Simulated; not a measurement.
`CN([SiH2]F)[SiH](O)O` + `O[SiH](S)Cl` → `O[SiH](O)S[SiH](O)Cl` + `CN[SiH2]F`  (ligand exchange at the Si–N bond)

Computed with an electronic-structure code on PBE0-D4/def2-TZVP structures; ΔE is electronic, products minus reactants. CCSD(T)/CBS adds triple-zeta CCSD(T) − MP2 to the extrapolated MP2 energy (def2 sets, frozen cores). DFT in def2-TZVPP. Each species was taken in one conformer, which may not be the lowest.

| level | ΔE (kcal/mol) |
| --- | --- |
| ωB97X-V | -0.8 |
| B2PLYP | -0.8 |
| PBE | -3.4 |
| HF/def2-TZVPP | 0.4 |
| MP2/def2-TZVPP | -0.7 |
| CCSD/def2-TZVPP | 0.7 |
| CCSD(T)/def2-TZVPP | 0.4 |
| SCS-MP2/def2-QZVPP | -0.7 |

(1) What does CCSD(T)/CBS give? (Estimate.)

Largest T1 diagnostic among the species: 0.012.

Results:

(1) The program gave: -0.8 kcal/mol. The listed levels differ from it by 0.0, 0.0, -2.6, 1.2, 0.1, 1.5, 1.2, 0.1 kcal/mol.

CCSD(T)/CBS has its own doubt, a few kJ/mol and more with outer-core shells, so smaller differences from it don't rank the levels.

Wall times of runs on species here: PBE0-D4/def2-TZVP vibrational analysis (2 runs), 1.8 to 3.2 min each. They ran on 2 threads of AMD EPYC 7R13 or Arm Neoverse V1. Shared hosts; development build.
